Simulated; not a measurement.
Molecular dynamics of ZrSi$_{16}$H$_{6}$Cl$_{4}$

input.yaml

```yaml
accuracy: low
crystal:
  lattice:
    - [7.67918, 0.0, 0.0]
    - [3.83959, 6.650365, 0.0]
    - [0.0, 0.0, 21.868765]
  atoms:
    - { symbol: H, position: [0.1666667, 0.1666667, 0.0457273] }
    - { symbol: H, position: [0.6666667, 0.1666667, 0.0457273] }
    - { symbol: H, position: [0.1666667, 0.6666667, 0.0457273] }
    - { symbol: H, position: [0.6666667, 0.6666667, 0.0457273] }
    - { symbol: Si, position: [0.1666667, 0.1666667, 0.1143183] }
    - { symbol: Si, position: [0.6666667, 0.1666667, 0.1143183] }
    - { symbol: Si, position: [0.1666667, 0.6666667, 0.1143183] }
    - { symbol: Si, position: [0.6666667, 0.6666667, 0.1143183] }
    - { symbol: Si, position: [-0.1666667, 0.3333333, 0.1501572] }
    - { symbol: Si, position: [0.3333333, 0.3333333, 0.1501572] }
    - { symbol: Si, position: [-0.1666667, 0.8333333, 0.1501572] }
    - { symbol: Si, position: [0.3333333, 0.8333333, 0.1501572] }
    - { symbol: Si, position: [-0.1666667, 0.3333333, 0.257674] }
    - { symbol: Si, position: [0.3333333, 0.3333333, 0.257674] }
    - { symbol: Si, position: [-0.1666667, 0.8333333, 0.257674] }
    - { symbol: Si, position: [0.3333333, 0.8333333, 0.257674] }
    - { symbol: Si, position: [0.0, 0.0, 0.2935129] }
    - { symbol: Si, position: [0.5, 0.0, 0.2935129] }
    - { symbol: Si, position: [0.0, 0.5, 0.2935129] }
    - { symbol: Si, position: [0.5, 0.5, 0.2935129] }
    - { symbol: H, position: [0.0, 0.5, 0.3598175] }
    - { symbol: H, position: [0.5, 0.5, 0.3598175] }
    - { symbol: Zr, position: [0.5134012, -0.0019925, 0.5653728] }
    - { symbol: Cl, position: [0.8270906, -0.0690285, 0.5298934] }
    - { symbol: Cl, position: [0.2669869, 0.3114342, 0.5298934] }
    - { symbol: Cl, position: [0.4464588, -0.2484544, 0.5298934] }
    - { symbol: Cl, position: [0.5134012, -0.0019925, 0.6719174] }
basis:
  ecutwfc: 500.0
kpoints:
  mp_grid: { grid: [2, 2, 1] }
hamiltonian:
  xc: r2scan
  pseudopotentials: { kind: paw, paw: { folder: soft_1 } }
scf:
  occupations: { method: fermi_dirac, width: 0.02 }
  lower_state_search: "off"
md:
  timestep: 0.75
  n_steps: 130
  ensemble: nve
  initial_velocities: zero
  seed: 387430
  initial_site_velocities:
    - { site: 22, velocity: [0.0, 0.0, -0.002878] }
    - { site: 23, velocity: [0.0, 0.0, -0.002878] }
    - { site: 24, velocity: [0.0, 0.0, -0.002878] }
    - { site: 25, velocity: [0.0, 0.0, -0.002878] }
    - { site: 26, velocity: [0.0, 0.0, -0.002878] }
  constraints: [{ sites: [0, 1, 2, 3, 4, 5, 6, 7] }]
```

Command:

```bash
$ dft run input.yaml --threads 4 --pin off --max-ram 10240MiB --backend cpu --events-out ev --progress --plain --runs-dir out
```

It starts from an unrelaxed structure (largest force component 1.01 eV/Å).

Output, in part (step lines):

```
md step     0: t =     0.00 fs  T =    40.7 K  F+E_penalty+E_count = -18855.12750252 eV  E_kin = 0.100020 eV  conserved = -18855.02748243 eV  (27 SCF iters)
md step     1: t =     0.75 fs  T =    42.2 K  F+E_penalty+E_count = -18855.13123585 eV  E_kin = 0.103657 eV  conserved = -18855.02757850 eV  (10 SCF iters)
md step     2: t =     1.50 fs  T =    46.0 K  F+E_penalty+E_count = -18855.14078122 eV  E_kin = 0.112964 eV  conserved = -18855.02781711 eV  (12 SCF iters)
md step     3: t =     2.25 fs  T =    50.6 K  F+E_penalty+E_count = -18855.15243129 eV  E_kin = 0.124350 eV  conserved = -18855.02808172 eV  (12 SCF iters)
md step     4: t =     3.00 fs  T =    54.5 K  F+E_penalty+E_count = -18855.16201967 eV  E_kin = 0.133761 eV  conserved = -18855.02825841 eV  (12 SCF iters)
md step     5: t =     3.75 fs  T =    56.3 K  F+E_penalty+E_count = -18855.16667989 eV  E_kin = 0.138390 eV  conserved = -18855.02828972 eV  (4 SCF iters)
md step     6: t =     4.50 fs  T =    56.0 K  F+E_penalty+E_count = -18855.16577472 eV  E_kin = 0.137589 eV  conserved = -18855.02818550 eV  (4 SCF iters)
md step     7: t =     5.25 fs  T =    54.1 K  F+E_penalty+E_count = -18855.16079871 eV  E_kin = 0.132799 eV  conserved = -18855.02800005 eV  (3 SCF iters)
[... lines left out ...]
```

The steps, from the saved trajectory:

| time (fs) | T (K) | potential energy less start (eV) | conserved less start (meV/atom) |
| --- | --- | --- | --- |
| 0 | 41 | 0.000 | 0.00 |
| 3 | 54 | -0.035 | -0.03 |
| 6 | 52 | -0.027 | -0.01 |
| 9 | 56 | -0.038 | -0.01 |
| 12 | 73 | -0.080 | -0.03 |
| 15 | 67 | -0.064 | 0.00 |
| 18 | 82 | -0.102 | -0.03 |
| 21 | 81 | -0.099 | -0.02 |
| 24 | 76 | -0.087 | -0.01 |
| 27 | 87 | -0.114 | -0.03 |
| 30 | 73 | -0.081 | -0.01 |
| 33 | 79 | -0.094 | -0.02 |
| 36 | 78 | -0.092 | -0.02 |
| 39 | 70 | -0.071 | 0.00 |
| 42 | 83 | -0.105 | -0.03 |
| 45 | 77 | -0.090 | -0.01 |
| 48 | 84 | -0.107 | -0.02 |
| 51 | 92 | -0.128 | -0.02 |
| 54 | 85 | -0.109 | 0.00 |
| 57 | 99 | -0.143 | -0.03 |
| 60 | 93 | -0.129 | -0.02 |
| 63 | 91 | -0.124 | -0.01 |
| 66 | 96 | -0.138 | -0.03 |
| 69 | 82 | -0.101 | 0.00 |
| 72 | 89 | -0.119 | -0.02 |
| 75 | 84 | -0.107 | -0.02 |
| 78 | 79 | -0.094 | -0.01 |
| 81 | 89 | -0.119 | -0.03 |
| 84 | 77 | -0.090 | 0.00 |
| 87 | 86 | -0.112 | -0.02 |
| 90 | 87 | -0.114 | -0.02 |
| 93 | 79 | -0.095 | 0.00 |
| 96 | 90 | -0.123 | -0.03 |

All steps were run. The conserved energy stayed within 0.032 meV per atom of its start (net change -0.019 meV per atom), so the integration is sound. A run of 0.098 ps of so small a system gives no equilibrium averages. Limits of this set-up: coarse k mesh, slab without dipole correction, no dispersion correction for a molecule that may bind weakly, a typed lattice constant that wasn't relaxed here, low accuracy level.

Mean squared displacements from the first frame to the last: H 0.00 Å², Si 0.02 Å², Zr 0.09 Å², Cl 0.08 Å².

Last frame:

```xyz
27
Lattice="7.6792 0.0000 0.0000 3.8396 6.6504 0.0000 0.0000 0.0000 21.8688" Properties=species:S:1:pos:R:3
H 1.920 1.108 1.000
H 5.759 1.108 1.000
H 3.840 4.434 1.000
H 7.679 4.434 1.000
Si 1.920 1.108 2.500
Si 5.759 1.108 2.500
Si 3.840 4.434 2.500
Si 7.679 4.434 2.500
Si 0.000 2.230 3.199
Si 3.840 2.234 3.197
Si 1.925 5.526 3.238
Si 5.755 5.526 3.237
Si 0.000 2.250 5.569
Si 3.839 2.228 5.560
Si 1.899 5.477 5.607
Si 5.780 5.476 5.606
Si 0.000 -0.016 6.039
Si 3.839 -0.004 6.190
Si 1.928 3.275 6.405
Si 5.751 3.274 6.405
H 1.921 3.264 7.923
H 5.757 3.263 7.923
Zr 3.935 -0.013 12.071
Cl 6.089 -0.461 11.304
Cl 3.246 2.075 11.305
Cl 2.471 -1.655 11.305
Cl 3.935 -0.013 14.399
```

Run time: 26 min on 4 threads of Arm Neoverse V2, on a shared host, peak memory 3.5 GiB.
